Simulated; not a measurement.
Which method gave which barrier?

Saddle point of C2H8FSi, doublet (CH₆Si ([CH3][SiH3]) + CH₂F ([CH2][F]) → CH₅Si ([CH2][SiH3]) + CH₃F ([CH3][F]); bonds formed: H1–C4; bonds broken: H1–C2), PBE0-D4/def2-TZVP structure:

H1  (0.000, -0.836, 0.138)
C2  (0.365, 0.128, 1.007)
Si3  (0.144, 1.744, 0.120)
C4  (-0.378, -1.749, -0.777)
F5  (-0.730, -1.041, -1.878)
H6  (1.391, -0.150, 1.249)
H7  (-0.300, -0.052, 1.851)
H8  (0.522, 2.897, 0.988)
H9  (1.000, 1.785, -1.095)
H10  (-1.277, 1.919, -0.281)
H11  (0.497, -2.371, -0.969)
H12  (-1.235, -2.272, -0.352)
(Å)

Program: an electronic-structure code. Basis: def2-TZVPP, with def2-QZVPP for the basis limit. Cores are frozen in the correlated methods; orbitals are unrestricted. Extrapolation: Hartree–Fock as exp(−7.88 √X), correlation as X^−2.97. Four methods, as single points on the PBE0-D4 structures, gave these electronic barriers from the start structure: 4.83, 14.03, 18.60, 29.24 kcal/mol.

(1) The methods were, in alphabetical order, BHLYP-D4, HF, PBE0-D4, SPW92. Which gave which? (Judge from chemistry; the calculation decides.)

T1 diagnostic: at most 0.015. ⟨S²⟩ of the unrestricted Hartree–Fock references: 0.76 to 0.79 (a pure state has 0.75). The end structure is not quite a true minimum (one mode of 29i cm⁻¹).

## Answers

(1) Computed: SPW92 4.83; PBE0-D4 14.03; BHLYP-D4 18.60; HF 29.24 kcal/mol. For comparison, CCSD(T) at an estimated basis limit (MP2 extrapolated from triple and quadruple zeta, plus CCSD(T) − MP2 in triple zeta) gives 17.56 kcal/mol.

Radical steps of this kind take place in plasma deposition and etching.

Labels in which every atom is bracketed show which atoms are joined, not bond orders.

For scale, one of the runs: CCSD(T)/def2-TZVPP, 247 basis functions, launched by `dft run in.yaml --threads 8 --pin off --events-out ev --progress --plain --max-ram 19148MiB`. Time: 4.7 min of wall clock on 8 CPU threads of an Arm Neoverse V1; the host was shared. Peak host memory: 14 GiB.
